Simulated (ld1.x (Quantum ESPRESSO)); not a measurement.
# plutonium: TM pseudisation with PBE, scalar-relativistic reference atom.

```
Element                 : plutonium (Pu)
Generator               : ld1.x (Quantum ESPRESSO) 7.5
Type                    : norm-conserving Troullier–Martins (Kleinman–Bylander form)
Functional              : PBE
Relativity              : scalar-relativistic
Frozen core             : [Xe] 4f14 5d10
Valence charge          : 16
Reference configuration : 5f6 6s2 6p6 6d0 7s1.5 7p0 (charge +0.5)
Partial waves           : 6p (bound): rc 2.35 bohr; 6d (bound, empty): rc 3.15 bohr; 5f (bound): rc 1.30 bohr; 6s (bound): rc 1.65 bohr
Local potential         : the s channel
Core correction         : a·sin(br)/r model core, default radius (core density twice the valence density)
```

Occupied shells without a wave of their own: 7s. They enter only through the test configuration that unscreens the potential, and ld1.x also counts them in the model core charge.

Poles of the logarithmic derivatives, all-electron (AE) and pseudo (PS). s: poles at -3.8, 1.2 (AE) and -3.8, 1.0 (PS) Ry. p: poles at -1.8, 2.6 (AE) and -1.8, 2.4 (PS) Ry. d: poles at 0.3, 4.7 (AE) and 0.3, 4.3 (PS) Ry. f: poles at -0.3, 2.8 (AE) and -0.3, 2.9 (PS) Ry. Test radius 3.41 bohr.

* Cutoffs needed: 140 Ry and 160 Ry (the cutoffs (Ry, on a coarse ladder) from which the occupation-weighted sum of valence levels, in a spherical-Bessel basis at the reference potential, stays within 10 and 1 mRy of its value at 400 Ry)
* Ghost test: no extra level below or beside the all-electron valence levels (p, d, f, s tested) (spherical-Bessel basis up to 400 Ry, 20 bohr box)
* Configuration tests: 1 of 7 tests not solved or not reliable

ld1.x takes every shell without a wave as core, so the model core holds the 7s electrons as well and exchange and correlation see them twice. This cancels in the reference configuration, but the file is broken for other ones, and its errors say nothing about a proper core correction.

Time and hardware: the calculation behind this needed 2.9 s on one thread (processor not recorded).
